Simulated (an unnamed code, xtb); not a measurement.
**C4H7NSi: which of two isomers lies lower**

Structure I: `N#C[C@@H]1C[C@H]1[SiH3]`, a singlet. Structure II: `N#C[C@@H]1C[C@@H]1[SiH3]`, a singlet. Both are isolated molecules in the gas phase, relaxed with PBE-D3(BJ)/def2-SVP.

Energies in hartree; the thermal terms are from GFN2-xTB frequencies at re-optimised GFN2-xTB minima (ideal gas, soft modes damped towards free rotors, one conformer each, 298.15 K, 1 atm) and include the zero-point energy:

```
                              I           II
E, CCSD(T)/def2-SVP  −499.513184  −499.512356
    E, MP2/def2-SVP  −499.429680  −499.428884
  E, MP2/def2-TZVPP  −499.934942  −499.934302
  zero-point energy     0.092879     0.092899
       H(298 K) − E     0.101266     0.101252
       G(298 K) − E     0.061217     0.061313
```

Task: Correct the CCSD(T) difference for the basis set by the MP2 change, then work out ΔE, ΔE₀, ΔH and ΔG for I → II in kJ/mol (1 Eh = 2625.50 kJ/mol) and the equilibrium ratio [II]/[I].

Result: 1. Differences II − I: CCSD(T) +0.000828, MP2 in the small set +0.000796, MP2 in the large set +0.000640 Eh.
2. ΔE = +0.000828 + (+0.000640 − (+0.000796)) = +0.000672 Eh = +1.76 kJ/mol.
3. ΔE₀ = ΔE + ΔZPE = +0.000672 + (+0.000020) Eh = +1.82 kJ/mol.
4. ΔH = ΔE + (−0.000014) Eh = +1.73 kJ/mol.
5. ΔG = ΔE + (+0.000096) Eh = +2.02 kJ/mol, so ΔS = (ΔH − ΔG)/T = −1.0 J/(mol K).
6. kT = 0.9442 mEh, so K = [II]/[I] = exp(−ΔG/kT) = exp(−0.81) ≈ 0.44.

The two are too close for this level to say which is favoured. An error of 4 kJ/mol in ΔG would change K by a factor of 5. Mirror images and further conformers aren't counted.

As drawn, both hold the same kinds of bond in the same numbers.

Other levels gave ΔE = +1.5 (GFN2-xTB); +2.4 (HF/STO-3G, GFN2-xTB geometries); +1.7 (r2SCAN-D4/def2-SVP, GFN2-xTB geometries); +1.5 (PBE-D3(BJ)/def2-SVP); +3.6 (HF/def2-SVP); +2.1 (MP2/def2-SVP); +2.2 (CCSD(T)/def2-SVP) kJ/mol. The correlated steps freeze 10 core orbitals. Programs: unnamed code, xtb 6.7.1.

Wall-clock times with 13 atoms in the input: unnamed code (10 runs), 0.28 to 17 s each. They ran on 2 threads of Intel Xeon Platinum 8375C (Ice Lake). The times give a sense of scale. The hosts were shared with other jobs. The unnamed code was a development build.
